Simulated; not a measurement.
**Which method gave which barrier?**

Saddle point of C$_{4}$H$_{13}$AlO, singlet (C₃H₉Al ([CH3][Al]([CH3])[CH3]) + CH₄O ([CH3][OH]) → C₃H₉AlO ([CH3][O][Al]([CH3])[CH3]) + CH₄; bonds formed: C2–H5; dative contacts that become bonds: Al1–O6; bonds broken: Al1–C2, H5–O6), PBE0-D4/def2-TZVP structure:

```csv
atom,x (Å),y (Å),z (Å)
Al1,-0.2397,0.4791,-0.2199
C2,1.7924,0.6175,0.4449
C3,-0.5037,1.5585,-1.8244
C4,-1.4786,0.5034,1.2967
H5,1.1905,-0.6169,-0.1023
O6,0.3409,-1.2656,-0.6137
C7,-0.0372,-2.4420,0.0714
H8,2.2082,0.1446,1.3392
H9,2.5959,0.7833,-0.2764
H10,1.4893,1.6213,0.7843
H11,-1.4537,1.3157,-2.3124
H12,0.2890,1.4030,-2.5617
H13,-0.5328,2.6286,-1.5946
H14,-2.4584,0.0987,1.0202
H15,-1.6544,1.5257,1.6479
H16,-1.1210,-0.0737,2.1549
H17,-1.0757,-2.6860,-0.1633
H18,0.0511,-2.3237,1.1570
H19,0.5981,-3.2713,-0.2477
```

Program: an electronic-structure code. Basis: def2-TZVPP, with def2-QZVPP for the basis limit. Cores are frozen in the correlated methods. Extrapolation: Hartree–Fock as exp(−7.88 √X), correlation as X^−2.97. Four methods, as single points on the PBE0-D4 structures, gave these electronic barriers from the start structure: 11.20, 14.39, 16.01, 28.06 kcal/mol.

Task: The methods were, in alphabetical order, HF, MP2, PBE-D4, PBE0-D4. Which gave which? (A judgement: the text doesn't fix the answer.)

Result: Computed: PBE-D4 11.20; PBE0-D4 14.39; MP2 16.01; HF 28.06 kcal/mol. For comparison, CCSD(T) at an estimated basis limit (MP2 extrapolated from triple and quadruple zeta, plus CCSD(T) − MP2 in triple zeta) gives 17.82 kcal/mol.

No T1 diagnostic of these runs exceeds 0.011.

The step is the kind of ligand exchange by which a precursor binds to a hydroxyl group, or is hydrolysed, in atomic layer deposition of oxides.

Labels in which every atom is bracketed show which atoms are joined, not bond orders.

For scale, one of the runs: CCSD(T)/def2-TZVPP, 379 basis functions, launched by `dft run in.yaml --threads 4 --pin off --events-out ev --progress --plain --max-ram 46080MiB --backend cuda --devices 0, --max-vram 37GiB`. Time: 9.5 s of wall clock on 4 CPU threads of an AMD EPYC 7R13 and a share of one NVIDIA H100; the host was shared. Peak host memory: 0.9 GiB.
